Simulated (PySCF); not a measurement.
Potential energy curve for SMILES N[SiH3], singlet. The Si1–N5 bond (Si1 also carries H, H, H; N5 carries H, H) is stretched with both fragments frozen at the PBE0/def2-TZVP optimised geometry.

RHF/cc-pVDZ (PySCF); RKS-B3LYP = PySCF with restricted B3LYP/cc-pVDZ; UKS-TPSSh = unrestricted TPSSh/cc-pVDZ run with PySCF.

Magnitude of the dipole moment (D; its direction can reverse along the curve, and a method can change to another solution) and Mulliken charge of the fragment that holds Si1:

```csv
R / Å,μ RHF,q RHF,μ RKS-B3LYP,q RKS-B3LYP,μ UKS-TPSSh,q UKS-TPSSh
1.37,2.73,-0.03,2.63,-0.14,2.66,-0.13
1.47,2.33,0.03,2.27,-0.09,2.29,-0.08
1.55,2.01,0.08,1.98,-0.04,2.01,-0.03
1.63,1.70,0.14,1.70,0.01,1.73,0.03
1.69,1.48,0.18,1.50,0.05,1.53,0.06
1.72,1.38,0.19,1.40,0.07,1.43,0.08
1.76,1.25,0.22,1.28,0.09,1.30,0.10
1.83,1.04,0.25,1.08,0.13,1.10,0.14
1.89,0.91,0.27,0.93,0.15,0.95,0.16
1.98,0.81,0.29,0.77,0.18,0.78,0.18
2.14,0.94,0.32,0.73,0.21,0.71,0.21
2.32,1.33,0.32,0.93,0.22,0.89,0.22
2.61,1.93,0.31,1.26,0.21,1.18,0.20
2.86,2.24,0.28,1.31,0.18,0.76,0.09
3.08,2.31,0.25,1.20,0.16,1.47,0.03
3.43,2.06,0.20,0.97,0.13,2.04,-0.01
3.83,1.58,0.16,0.83,0.10,2.13,-0.01
4.26,1.20,0.13,0.79,0.09,2.08,-0.01
4.61,1.06,0.11,0.79,0.08,2.02,0.00
5.21,0.98,0.09,0.80,0.08,1.97,0.00
6.05,0.97,0.08,0.83,0.07,1.95,0.00
```

The restricted form behind RHF, RKS-B3LYP keeps the bonding electrons paired and can't separate into open-shell fragments. The unrestricted determinant behind UKS-TPSSh is spin-contaminated at 2.86 to 6.05 Å (<S²> up to 1.0, against 0.00 for a pure singlet).
